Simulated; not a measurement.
A set of 12 reactions (redistribution), with CCSD(T)/CBS values in kJ/mol:

```json
{"reaction": "`CC(C)[O][AlH][F]` + `Cl[SiH]1[CH2][AlH]1` → `CC(C)[O][Al]([F])[Cl]` + `[CH2]1[AlH][SiH2]1`", "ΔE": "-58.7"}
{"reaction": "`N[Si](N)(F)Cl` + `N[SiH]([SiH3])Cl` → `N[Si](F)([SiH3])Cl` + `N[SiH](N)Cl`", "ΔE": "13.2"}
{"reaction": "`[CH3][AlH][N]=C=O` + `SBBCl` → `[CH3][AlH][BH]S` + `O=C=NBCl`", "ΔE": "59.2"}
{"reaction": "`C#[C][In]([F])[Cl]` + `[CH3][Nb]([F])(=[S])[Cl]` → `C#[C][In]([Cl])[Cl]` + `[CH3][Nb]([F])([F])=[S]`", "ΔE": "-58.2"}
{"reaction": "`C[SiH2][NH][AlH2]` + `C=C(F)[SiH](O)O` → `C[SiH2][SiH](O)O` + `C=C(F)[NH][AlH2]`", "ΔE": "100.3"}
{"reaction": "`[Cl][Ag]` + `C[S][Zn][SH]` → `C[S][Ag]` + `[SH][Zn][Cl]`", "ΔE": "-14.1"}
{"reaction": "`[NH2][Al]([OH])[F]` + `F[CH2][GaH][SH]` → `[NH2][Al]([OH])[SH]` + `F[CH2][GaH][F]`", "ΔE": "82.3"}
{"reaction": "`F[SiH]([SiH3])Cl` + `BN[SiH2]C` → `BN[SiH2][SiH3]` + `C[SiH](F)Cl`", "ΔE": "-12.5"}
{"reaction": "`O[Si](F)(Cl)Cl` + `C=C[Si](N)(Cl)O[SiH3]` → `N[Si](F)(Cl)Cl` + `C=C[Si](O)(Cl)O[SiH3]`", "ΔE": "-7.3"}
{"reaction": "`O[B](Cl)[GaH2]` + `FC[SiH3]` → `OB(Cl)C[SiH3]` + `[F][GaH2]`", "ΔE": "-248.0"}
{"reaction": "`N[SiH2][SiH2]CO` + `BNC(C)=O` → `BN[SiH2]CO` + `CC(=O)[SiH2]N`", "ΔE": "-35.5"}
{"reaction": "`[SiH3][SiH2][GeH2][GeH2][GeH2][SiH3]` + `[SiH3][SiH2][SiH2][GeH3]` → `[SiH3][SiH2][GeH2][SiH2][SiH3]` + `[SiH3][GeH2][GeH2][SiH2][GeH3]`", "ΔE": "0.0"}
```

Isolated molecules relaxed with PBE0-D4/def2-TZVP; ΔE leaves out vibrations. CCSD(T)/CBS adds triple-zeta CCSD(T) − MP2 to the extrapolated MP2 energy (def2 sets, frozen cores). This one scheme is used for every species. DFT in def2-TZVPP. B3LYP here is the variant with VWN-RPA as its local correlation; programs differ in this. def2 core potentials past Kr. For Ag, Ga, Ge, In, Nb outer-core shells are correlated without core-valence functions, which leaves a few kJ/mol of doubt a bond. Scalar relativity is left out up to krypton. One conformer a species, not always the lowest.

Task: Give the mean, mean absolute and largest difference (level minus CCSD(T)/CBS, kJ/mol) for: r2SCAN-D4, B3LYP-D4, ωB97X-V, ωB97M-V, PBE, r2SCAN, PBE0, B3LYP, HF/def2-TZVPP, CCSD/def2-TZVPP, HF/def2-QZVPP, MP2/def2-QZVPP, SCS-MP2/def2-QZVPP, HF/CBS(def2). (Best estimate.)

Result: the program gave:
```
             level  mean  mean absolute  largest
         r2SCAN-D4  -2.5            5.0    -16.4
          B3LYP-D4  -1.1            4.2    -12.6
           ωB97X-V  -1.0            5.0    -12.7
           ωB97M-V  -1.0            2.9    -10.2
               PBE  -2.3           10.2    -33.5
            r2SCAN  -2.5            5.0    -16.6
              PBE0  -1.7            7.6    -27.3
             B3LYP  -1.3            5.0    -14.4
     HF/def2-TZVPP   0.0            6.3     21.6
   CCSD/def2-TZVPP  -0.9            2.5     -7.1
     HF/def2-QZVPP   0.0            6.2     20.7
    MP2/def2-QZVPP  -0.7            3.8    -18.7
SCS-MP2/def2-QZVPP  -0.3            3.3    -11.2
      HF/CBS(def2)   0.0            6.2     20.6
```

The largest T1 diagnostic in the set is 0.023, for `[CH3][Nb]([F])([F])=[S]` (customary mark 0.02).

CCSD(T)/CBS is a level of theory with its own doubt, and the functionals carry their triple-zeta basis error, so these figures describe this set and don't rank the functionals.

Wall-clock times of runs on species here (2 to 20 atoms): PBE0-D4/def2-TZVPP single point (48 runs), 0.95 to 6 s each on 2 to 8 threads, plus one NVIDIA H100 GPU for 8 of the runs; r2SCAN-D4/def2-TZVPP single point (48 runs), 1.3 to 13 s each on 2 to 8 threads, plus one NVIDIA H100 GPU for 8 of the runs; B97M-V/def2-TZVPP single point (37 runs), 2.5 to 18 s each on 2 to 8 threads, plus one NVIDIA H100 GPU for 4 of the runs; CCSD(T)/def2-QZVPP single point (4 runs), 6 to 17 s each on 2 threads, plus one NVIDIA H100 GPU for 3 of the runs; PBE0-D4/def2-TZVP relaxation (48 runs), 5.5 s to 2.7 min each on 2 to 8 threads, plus one NVIDIA H100 GPU for 8 of the runs; PBE0-D4/def2-TZVP vibrational analysis (34 runs), 13 s to 3.8 min each on 2 to 8 threads, plus one NVIDIA H100 GPU for one of the runs. They ran on various AMD EPYC, Arm Neoverse and Intel Xeon processors (where recorded). Some hosts and some GPUs were shared, and the program was a development build.
